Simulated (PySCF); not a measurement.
Intended: HS, charge -1, singlet, at a GFN2-xTB geometry (in this run its highest filled SCF level lies above zero, so its values depend strongly on the basis, on diffuse functions most of all), B3LYP/3-21G run with PySCF.

Here is a job for PySCF.
```python
from pyscf import gto, scf, dft

mol = gto.M(
    atom='''
S    -0.000000   -0.000000   -0.078636
H     0.000000    0.000000    1.258176
''',
    basis='3-21g',
    charge=0,
    spin=0,
    verbose=4,
)

mf = dft.RKS(mol)
mf.xc = 'b3lyp'
mf.kernel()
mf.analyze()
```

It wrote (shortened):

```
Traceback (most recent call last):
  File "input.py", line 3, in <module>
  File "site-packages/pyscf/gto/mole.py", line 119, in M
  File "site-packages/pyscf/gto/mole.py", line 2604, in build
  File "site-packages/pyscf/gto/mole.py", line 2392, in nelec
RuntimeError: Electron number 17 and spin 0 are not consistent
Note mol.spin = 2S = Nalpha - Nbeta, not 2S+1
```

Q: Diagnose this run.

A: The charge was typed as 0. The program stops before any SCF cycle: `RuntimeError: Electron number 17 and spin 0 are not consistent`. Mend: charge=-1.
```diff
     basis='3-21g',
-    charge=0,
+    charge=-1,
     spin=0,
```
The mended run converges to -396.84349 Eh.
